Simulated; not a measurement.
The numbers below are computed, except where a source is named.
Species: W2+. Configuration: [Kr] 4d10 4f14 5s2 5p5 5d4 6d1 (not the ground configuration). Level of theory: scalar-relativistic Kohn-Sham, SCAN, spin-polarised, spherical densities, finite nucleus; open shells are filled with parallel spins first (spin-orbit coupling, left out, can overturn this in heavy ions); meta-GGA in the generalised Kohn-Sham scheme; Fermi nuclear charge, rms radius 5.3658 fm (a radial shooting solver on a logarithmic mesh with Libxc functionals).

Normalised radial functions P(r) = r R(r), r in bohr:

| r | 5s down |
|---|---|
| 0.003326 | 0.1470 |
| 0.005375 | 0.1811 |
| 0.008686 | 0.1909 |
| 0.01392 | 0.1394 |
| 0.0225 | -0.0130 |
| 0.03637 | -0.2277 |
| 0.05877 | -0.2779 |
| 0.09498 | 0.0931 |
| 0.1523 | 0.4317 |
| 0.2461 | -0.1626 |
| 0.3977 | -0.5861 |
| 0.6427 | 0.5567 |
| 1.03 | 1.1432 |
| 1.665 | 0.4687 |
| 2.691 | 0.0491 |
| 4.349 | 0.0008 |
| 6.972 | 0.0000 |
| 11.27 | 0.0000 |

5s down: eigenvalue -103.27 eV, 4 radial nodes at r = 0.0218, 0.0871, 0.226, 0.531 bohr, <r> = 1.05 bohr, 90 % of the charge inside 1.51 bohr.

Empty levels of this run are not shown, since the potential may be unsettled where no density lies.

Time and hardware: the calculation behind this took 0.26 s of wall time on one thread (processor not recorded).
